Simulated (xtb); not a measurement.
F6Te, triplet, geometry from GFN2-xTB (a higher spin typed on purpose: for a closed-shell molecule this is an excited state); GFN2-xTB (xtb).

Starting point, a job that works:

Input for xtb:
```
$ xtb mol.xyz --gfn 2 --chrg 0 --uhf 2 --json

# file mol.xyz
7

F      0.13208014    -1.44202813    -1.51950360
Te    -0.18810848    -0.11260985     0.04188065
F      1.72147784    -0.00682176    -0.40601892
F      0.78251826    -1.50252317     1.23930254
F     -0.16714950     1.21704620    -1.36295986
F      0.47092639     1.15770093     1.34341240
F     -1.85300413     1.22726060     0.46379036
```

It converges to -31.45500 Eh.

Edit:
```diff
-$ xtb mol.xyz --gfn 2 --chrg 0 --uhf 2 --json
+$ xtb mol.xyz --gfn 2 --uhf 2 --json
+# file .CHRG
+1
+
```

Problem. Predict the outcome of the edited job.

Solution. A .CHRG file left from another job sets the charge, as no --chrg was typed. The run ends without an error, but with the wrong result: -30.81717 Eh against -31.45500 Eh for the correct input (400.2 kcal/mol). Signs: gap 1.34 eV in place of 6.81 eV; gradient norm 0.051 Eh/bohr in place of 0.000 Eh/bohr.

Edit:
```diff
-F      0.13208014    -1.44202813    -1.51950360
-Te    -0.18810848    -0.11260985     0.04188065
-F      1.72147784    -0.00682176    -0.40601892
-F      0.78251826    -1.50252317     1.23930254
-F     -0.16714950     1.21704620    -1.36295986
-F      0.47092639     1.15770093     1.34341240
-F     -1.85300413     1.22726060     0.46379036
+F     0.24959529   -2.72503823   -2.87144565
+Te   -0.35547351   -0.21280178    0.07914296
+F     3.25312165   -0.01289126   -0.76726456
+F     1.47874520   -2.83935729    2.34194239
+F    -0.31586678    2.29988400   -2.57562085
+F     0.88992190    2.18773769    2.53868151
+F    -3.50167031    2.31918642    0.87643676
```

Problem. What does the program do after this edit?

Solution. Coordinates in bohr were typed where the program reads ångström. The run doesn't converge: `-1- scf: Self consistent charge iterator did not converge`.

Edit:
```diff
-F      0.78251826    -1.50252317     1.23930254
+Ff     0.78251826   -1.50252317    1.23930254
```

Problem. Predict the outcome of the edited job.

Solution. The element symbol of atom 4 was typed as Ff. The program stops before any SCF cycle: `-1- Error: Cannot map symbol to atomic number`.

Edit:
```diff
-F      0.78251826    -1.50252317     1.23930254
+F     0,78251826   -1.50252317    1.23930254
```

Problem. What does the program do after this edit?

Solution. A coordinate of atom 4 has a decimal comma. The run ends without an error, but with the wrong result: -31.43673 Eh against -31.45500 Eh for the correct input (11.47 kcal/mol). Signs: gap 6.96 eV in place of 6.81 eV; gradient norm 0.071 Eh/bohr in place of 0.000 Eh/bohr.
